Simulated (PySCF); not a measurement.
**How methods differ on the interval between two levels of Po⁺**

Po⁺ [Xe] 4f14 5d10 6s2 6p3 [4S3/2, M_J = 3/2] → Po⁺ [Xe] 4f14 5d10 6s1 6p3 7s1 [6S5/2, M_J = 5/2], as a difference of total energies. Calculation: PySCF 2.14, in x2c-SVPall-2c with one added diffuse shell each of s, p type (8s12p7d2f, 93 functions); the two-component X2C-1e Hamiltonian. Correlated levels: [Kr] 4d10 4f14 frozen; the 22 highest virtual spinors dropped. "Screened" scales the spin-orbit matrix elements by Boettger's factors to mimic the two-electron term; Breit and QED terms are absent.

```csv
method,interval between two levels (cm⁻¹)
GHF (spin-free),137100
GMP2 (spin-free),149710
GHF (screened spin-orbit),140160
GMP2 (screened spin-orbit),151620
```

The labels give the starting determinants; with spin-orbit coupling the two ends relaxed to ⟨J²⟩ = 3.77, ⟨L²⟩ = 1.16, ⟨S²⟩ = 2.87 and ⟨J²⟩ = 8.76, ⟨L²⟩ = 0.51, ⟨S²⟩ = 8.28.

The promoted electron is Rydberg-like, and one or two diffuse shells describe it only roughly, which tends to raise the upper state.
